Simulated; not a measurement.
Consider the hydrogenolysis of a Ge–C bond: `[CH3][GeH2][C]#N` + H₂ → `[CH3][GeH3]` + `C#N`.

Program: an electronic-structure code. Geometries: PBE0-D4/def2-TZVP. ΔE: electronic, gas phase. CCSD(T)/CBS is the MP2 limit (def2-TZVPP, def2-QZVPP) plus CCSD(T) − MP2 in def2-TZVPP, frozen cores. This one scheme is used for every species. DFT in def2-TZVPP. B3LYP here is the variant with VWN-RPA as its local correlation; programs differ in this. HSE06 is defined as in plane-wave codes. For Ge outer-core shells are correlated without core-valence functions, which leaves a few kJ/mol of doubt a bond. Scalar relativity is left out up to krypton.

`[CH3][GeH2][C]#N`:

Cartesian coordinates in Å:
```
C 0.270 0.697 -1.079
Ge -0.674 -0.283 0.305
C 0.637 -0.880 1.593
N 1.439 -1.223 2.345
H 0.787 1.552 -0.644
H -0.439 1.054 -1.827
H 1.000 0.049 -1.563
H -1.356 -1.552 -0.217
H -1.664 0.586 1.088
```

H₂:

Z-matrix (Å, degrees):
```
H
H 1 0.746
```

`[CH3][GeH3]`:

```xyz
8

C    -0.039   -1.032   -0.078
Ge    0.034    0.914    0.069
H    -0.875   -1.424    0.501
H    -0.166   -1.329   -1.119
H     0.884   -1.475    0.300
H    -1.269    1.541   -0.459
H     1.212    1.470   -0.751
H     0.219    1.335    1.538
```

`C#N`:

Cartesian coordinates in Å:
```
C 0.000 -0.011 -0.023
N -0.023 0.508 0.998
H 0.022 -0.497 -0.975
```

```json
{"level": "LDA (SPW92)", "ΔE (kcal/mol)": "1.7", "difference from CCSD(T)/CBS": "-1.4"}
{"level": "PBE-D4", "ΔE (kcal/mol)": "2.9", "difference from CCSD(T)/CBS": "-0.2"}
{"level": "revPBE-D4", "ΔE (kcal/mol)": "3.6", "difference from CCSD(T)/CBS": "0.5"}
{"level": "BLYP-D4", "ΔE (kcal/mol)": "3.2", "difference from CCSD(T)/CBS": "0.1"}
{"level": "r2SCAN-D4", "ΔE (kcal/mol)": "3.3", "difference from CCSD(T)/CBS": "0.2"}
{"level": "B97M-V", "ΔE (kcal/mol)": "1.1", "difference from CCSD(T)/CBS": "-2.0"}
{"level": "PBE0-D4", "ΔE (kcal/mol)": "2.5", "difference from CCSD(T)/CBS": "-0.6"}
{"level": "r2SCAN0-D4", "ΔE (kcal/mol)": "2.8", "difference from CCSD(T)/CBS": "-0.3"}
{"level": "HSE06-D4", "ΔE (kcal/mol)": "2.5", "difference from CCSD(T)/CBS": "-0.6"}
{"level": "BHLYP-D4", "ΔE (kcal/mol)": "2.3", "difference from CCSD(T)/CBS": "-0.8"}
{"level": "CAM-B3LYP-D4", "ΔE (kcal/mol)": "2.0", "difference from CCSD(T)/CBS": "-1.1"}
{"level": "ωB97X-V", "ΔE (kcal/mol)": "2.8", "difference from CCSD(T)/CBS": "-0.3"}
{"level": "B2PLYP", "ΔE (kcal/mol)": "2.6", "difference from CCSD(T)/CBS": "-0.5"}
{"level": "PBE-QIDH", "ΔE (kcal/mol)": "3.0", "difference from CCSD(T)/CBS": "-0.1"}
{"level": "PBE", "ΔE (kcal/mol)": "2.0", "difference from CCSD(T)/CBS": "-1.1"}
{"level": "revPBE", "ΔE (kcal/mol)": "2.0", "difference from CCSD(T)/CBS": "-1.1"}
{"level": "BLYP", "ΔE (kcal/mol)": "1.4", "difference from CCSD(T)/CBS": "-1.7"}
{"level": "r2SCAN", "ΔE (kcal/mol)": "3.0", "difference from CCSD(T)/CBS": "-0.1"}
{"level": "PBE0", "ΔE (kcal/mol)": "1.7", "difference from CCSD(T)/CBS": "-1.4"}
{"level": "B3LYP", "ΔE (kcal/mol)": "1.2", "difference from CCSD(T)/CBS": "-1.9"}
{"level": "r2SCANh", "ΔE (kcal/mol)": "2.8", "difference from CCSD(T)/CBS": "-0.3"}
{"level": "HSE06", "ΔE (kcal/mol)": "1.7", "difference from CCSD(T)/CBS": "-1.4"}
{"level": "BHLYP", "ΔE (kcal/mol)": "0.9", "difference from CCSD(T)/CBS": "-2.2"}
{"level": "CAM-B3LYP", "ΔE (kcal/mol)": "1.1", "difference from CCSD(T)/CBS": "-2.0"}
{"level": "LC-ωPBE", "ΔE (kcal/mol)": "1.7", "difference from CCSD(T)/CBS": "-1.4"}
{"level": "RPA@PBE/def2-TZVPP", "ΔE (kcal/mol)": "3.4", "difference from CCSD(T)/CBS": "0.3"}
{"level": "HF/def2-SVP", "ΔE (kcal/mol)": "-1.7", "difference from CCSD(T)/CBS": "-4.8"}
{"level": "MP2/def2-SVP", "ΔE (kcal/mol)": "1.8", "difference from CCSD(T)/CBS": "-1.3"}
{"level": "CCSD/def2-SVP", "ΔE (kcal/mol)": "-0.5", "difference from CCSD(T)/CBS": "-3.6"}
{"level": "CCSD(T)/def2-SVP", "ΔE (kcal/mol)": "0.2", "difference from CCSD(T)/CBS": "-2.9"}
{"level": "HF/def2-TZVPP", "ΔE (kcal/mol)": "0.1", "difference from CCSD(T)/CBS": "-3.0"}
{"level": "MP2/def2-TZVPP", "ΔE (kcal/mol)": "5.1", "difference from CCSD(T)/CBS": "2.0"}
{"level": "SCS-MP2/def2-TZVPP", "ΔE (kcal/mol)": "4.2", "difference from CCSD(T)/CBS": "1.1"}
{"level": "CCSD/def2-TZVPP", "ΔE (kcal/mol)": "2.6", "difference from CCSD(T)/CBS": "-0.5"}
{"level": "CCSD(T)/def2-TZVPP", "ΔE (kcal/mol)": "3.5", "difference from CCSD(T)/CBS": "0.4"}
{"level": "MP2/def2-QZVPP", "ΔE (kcal/mol)": "4.9", "difference from CCSD(T)/CBS": "1.8"}
{"level": "SCS-MP2/def2-QZVPP", "ΔE (kcal/mol)": "4.0", "difference from CCSD(T)/CBS": "0.9"}
{"level": "HF/CBS(def2)", "ΔE (kcal/mol)": "0.0", "difference from CCSD(T)/CBS": "-3.1"}
{"level": "MP2/CBS(def2)", "ΔE (kcal/mol)": "4.8", "difference from CCSD(T)/CBS": "1.7"}
{"level": "CCSD/CBS(def2)", "ΔE (kcal/mol)": "2.2", "difference from CCSD(T)/CBS": "-0.9"}
{"level": "CCSD(T)/CBS", "ΔE (kcal/mol)": "3.1", "difference from CCSD(T)/CBS": "0"}
```

Largest T1 diagnostic among the species: 0.014.

At CCSD(T), def2-SVP lies −2.9 kcal/mol from the extrapolated value and def2-TZVPP +0.4 kcal/mol. The D4 term adds +1.4 kcal/mol with B3LYP and +0.8 kcal/mol with PBE0; it sums over pairs of atoms, weighted by their polarisabilities, and B3LYP, whose exchange is more repulsive, gets the larger term. In def2-TZVPP, CCSD(T) changes the Hartree–Fock value by +3.3 kcal/mol (the triples alone add +0.9 kcal/mol) and MP2 changes it by +5.0 kcal/mol.

CCSD(T)/CBS has its own doubt, a few kJ/mol and more with outer-core shells, so smaller differences from it don't rank the levels.

Wall-clock times of runs on species here (2 to 9 atoms): revPBE-D4/def2-TZVPP single point (4 runs), 0.1 to 2.6 s each; PBE-D4/def2-TZVPP single point (4 runs), 0.1 to 3.8 s each; CAM-B3LYP-D4/def2-TZVPP single point (4 runs), 0.1 to 6.6 s each; r2SCAN-D4/def2-TZVPP single point (4 runs), 0.2 to 6 s each; PBE0-D4/def2-TZVP relaxation (4 runs), 0.15 to 23 s each; PBE0-D4/def2-TZVP vibrational analysis (4 runs), 0.15 s to 4.5 min each. They ran on 2 threads (processor not recorded). The program was a development build.
